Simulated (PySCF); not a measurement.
Cl$_{3}$Sc, triplet, at a GFN2-xTB geometry (such geometries of metal compounds can be far from the true shape). The triplet is an excited state, with one electron moved from chlorine to scandium: the ground state of ScCl$_{3}$, with Sc(III) d$^{0}$, is a closed-shell singlet.

Here is a job for PySCF.
```python
from pyscf import gto, scf

mol = gto.M(
    atom='''
Sc   -0.30552139   -0.02338124    0.21340739
Cl    1.77321599   -0.12643045   -0.81540043
Cl   -0.59284853   -1.15055849    2.19835470
Cl   -0.80295868    1.30587166   -1.64657517
''',
    basis='pcseg-1',
    spin=2,
    verbose=4,
)

mf = scf.UHF(mol)
mf.kernel()
mf.analyze()
```

Question: What does this run give for the dipole moment, total energy, number of basis functions, <S^2>?

Answer: 
```yaml
dipole_moment: 2.63 D
total_energy: -2138.1734 Eh
number_of_basis_functions: 85
"<S^2>": 2.015
```

These values belong to the state on which the SCF converged, which isn't shown to be the lowest triplet.
